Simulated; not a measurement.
Results of a calculation; reference values are marked as such.
The francium ion Fr21+, 66 electrons, occupied as [Kr] 4d10 4f14 5s2 5p4. Level of theory: Dirac Kohn-Sham, PBE, spin-unpolarised, spherical densities, finite nucleus; open shells fill j = l - 1/2 first; Fermi nuclear charge, rms radius 5.6951 fm (a radial shooting solver on a logarithmic mesh with Libxc functionals).

Normalised radial functions P(r) = r R(r) (large component), r in bohr:

```
   r/bohr * 4f5/2, o 5s1/2 (the largest magnitude, 1.65, reaches the edge; | marks zero, & curves that meet)
0.0005785                             *o
0.0007532                             * o
0.0009887                             * o
 0.001287                             *  o
  0.00169                             *  o
   0.0022                             *  o
 0.002888                             *   o
 0.003761                             *   o
 0.004936                             *    o
 0.006428                             *    o
 0.008437                             *   o
  0.01099                             *  o
  0.01442                             *o
  0.01878                            o*
  0.02445                         o   *
  0.03209                       o     *
  0.04179                      o      |*
  0.05485                        o    |*
  0.07142                             |o *
  0.09375                             |     *o
   0.1221                             |         &
   0.1602                             |   o           *
   0.2086                      o      |                      *
   0.2739               o             |                          *
   0.3566                     o       |                          *
   0.4681                             |         o           *
   0.6095                             |             *        o
   0.7936                             |      *              o
    1.042                             | *         o
    1.356                             *  o
     1.78                             &
    2.318                             &
```

4f5/2: eigenvalue -716.41 eV, 0 radial nodes, <r> = 0.384 bohr, 90 % of the charge inside 0.596 bohr. 5s1/2: eigenvalue -657.03 eV, 4 radial nodes at r = 0.0170, 0.0692, 0.179, 0.407 bohr, <r> = 0.704 bohr, 90 % of the charge inside 0.985 bohr.

The calculation behind this took 0.16 s on one thread (processor not recorded).
